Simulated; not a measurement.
The numbers below are computed, except where a source is named.
Mg IV, configuration [He] 2s2 2p5. Level of theory: scalar-relativistic Kohn-Sham, PBE, spin-polarised, spherical densities, point nucleus; open shells are filled with parallel spins first (a radial shooting solver on a logarithmic mesh with Libxc functionals).

Local quantities along the radius. ELF = 1/(1 + alpha^2) is the electron localisation function; alpha = (tau - tau_W)/tau_unif compares the Pauli kinetic energy density with that of the uniform gas (summed over spins); r v_xc is r times the local exchange-correlation potential of spin up (hartree bohr); 4 pi r^2 rho is in e/bohr. tau is taken from the large components.

r (bohr),ELF,alpha,r v_xc,4 pi r^2 rho
0.005656,1.000,0.006903,-0.08934,0.3943
0.006225,1.000,0.007014,-0.09466,0.4709
0.006908,1.000,0.007154,-0.1010,0.5698
0.007665,1.000,0.007316,-0.1079,0.6884
0.008437,1.000,0.007489,-0.1149,0.8182
0.009362,1.000,0.007706,-0.1232,0.9844
0.01031,1.000,0.007936,-0.1315,1.165
0.01143,1.000,0.008224,-0.1413,1.395
0.01269,1.000,0.008559,-0.1520,1.665
0.01397,1.000,0.008917,-0.1627,1.955
0.0155,1.000,0.009369,-0.1751,2.319
0.01706,1.000,0.009857,-0.1875,2.704
0.01893,1.000,0.01048,-0.2019,3.181
0.021,1.000,0.01121,-0.2173,3.724
0.02312,1.000,0.01202,-0.2325,4.286
0.02565,1.000,0.01307,-0.2500,4.963
0.02824,1.000,0.01424,-0.2669,5.649
0.03133,1.000,0.01578,-0.2862,6.454
0.03477,1.000,0.01769,-0.3064,7.316
0.03827,1.000,0.01989,-0.3256,8.149
0.04246,0.999,0.02288,-0.3469,9.073
0.04674,0.999,0.02641,-0.3669,9.925
0.05186,0.999,0.03136,-0.3886,10.82
0.05755,0.999,0.03796,-0.4100,11.63
0.06335,0.998,0.04611,-0.4292,12.29
0.07029,0.997,0.05818,-0.4488,12.85
0.07737,0.995,0.07369,-0.4655,13.20
0.08585,0.991,0.09761,-0.4814,13.34
0.09526,0.983,0.1329,-0.4947,13.24
0.1049,0.968,0.1810,-0.5043,12.90
0.1164,0.937,0.2597,-0.5114,12.30
0.1291,0.873,0.3811,-0.5153,11.50
0.1421,0.768,0.5503,-0.5165,10.63
0.1577,0.598,0.8194,-0.5159,9.633
0.1736,0.427,1.159,-0.5136,8.755
0.1926,0.282,1.595,-0.5087,7.951
0.2137,0.202,1.986,-0.5010,7.391
0.2352,0.178,2.151,-0.4991,7.150
0.261,0.196,2.023,-0.5205,7.212
0.2873,0.258,1.696,-0.5676,7.550
0.3188,0.375,1.290,-0.6306,8.148
0.3538,0.523,0.9541,-0.6899,8.872
0.3894,0.649,0.7351,-0.7392,9.524
0.4321,0.748,0.5803,-0.7856,10.07
0.4756,0.806,0.4910,-0.8203,10.32
0.5278,0.842,0.4329,-0.8470,10.23
0.5856,0.861,0.4023,-0.8612,9.724
0.6446,0.867,0.3925,-0.8621,8.919
0.7153,0.863,0.3991,-0.8486,7.756
0.7873,0.849,0.4215,-0.8220,6.516
0.8736,0.821,0.4667,-0.7777,5.121
0.9694,0.774,0.5409,-0.7185,3.798
1.067,0.705,0.6463,-0.6552,2.729
1.184,0.597,0.8220,-0.5875,1.789
1.303,0.464,1.074,-0.5367,1.138
1.446,0.304,1.513,-0.4991,0.6474
1.605,0.164,2.259,-0.4689,0.3385
1.766,0.077,3.458,-0.4312,0.1713
1.96,0.028,5.858,-0.3707,0.07413
2.157,0.010,10.18,-0.3021,0.03092
2.394,0.002,20.03,-0.2262,0.01063

On this mesh the ELF has minima near r = 0.24 bohr, which separate the shells, and maxima near 0.64 (0.87).

Time and hardware: the run behind this took 0.11 s of wall time on one thread (processor not recorded).
